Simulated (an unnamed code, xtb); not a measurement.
**Isomers of C4H2F3NS in order of energy**

6 gas-phase structures of C4H2F3NS, from a drawn sample of its isomers (lower ones may exist). Each was relaxed with GFN2-xTB; where two conformers were screened, the lower at r2SCAN-D4/def2-SVP is listed:

A. `FC(F)(F)c1cscn1`, a singlet
B. `FC(F)(F)c1cncs1`, a singlet
C. `Fc1csnc1C(F)F`, a singlet
D. `FC(F)(F)c1cnsc1`, a singlet
E. `FC(F)(F)c1ccsn1`, a singlet
F. `Fc1cnsc1C(F)F`, a singlet

Estimate their order in r2SCAN-D4/def2-SVP energy at these geometries, lowest first.

Calculated order at r2SCAN-D4/def2-SVP: A (0.0), B (1.8), D (6.3), E (6.5), C (24.3), F (25.8) kcal/mol. Less than 1 kcal/mol parts D and E, so the order within that pair means little.

Energies above the lowest of each column, in kcal/mol; the last columns are at PBE-D3(BJ)/def2-SVP geometries and were run for some of them only (a dash: not run or not comparable):

```csv
structure,GFN2-xTB,HF/STO-3G,r2SCAN-D4/def2-SVP,PBE-D3(BJ)/def2-SVP,CCSD(T)/def2-SVP + ΔMP2/def2-TZVPP
A,0.0,0.0,0.0,0.0,0.0
B,0.8,2.0,1.8,1.6,1.8
D,1.1,5.7,6.3,5.2,2.3
E,2.3,6.7,6.5,5.8,3.0
C,8.6,16.5,24.3,–,–
F,8.9,17.5,25.8,–,–
```

Every level run on A puts it lowest or level with the lowest. Flexible structures stand in one conformer each, not always the lowest. Frequencies (GFN2-xTB) were run for A, B, D, E alone. The ΔMP2 step shifts differences by up to 3.7 kcal/mol, which makes them less sure. ΔMP2 is the change of the MP2 energy from the smaller to the larger basis.

Over these structures GFN2-xTB departs from r2SCAN-D4/def2-SVP by 6.1 kcal/mol on average once a common shift is removed. The r2SCAN-D4/def2-SVP energy: about 2.3 s on a shared host (unnamed code).

Hardware for the timed runs behind this: 4 threads of Arm Neoverse V1. The machines were shared, and the unnamed code was a development build.
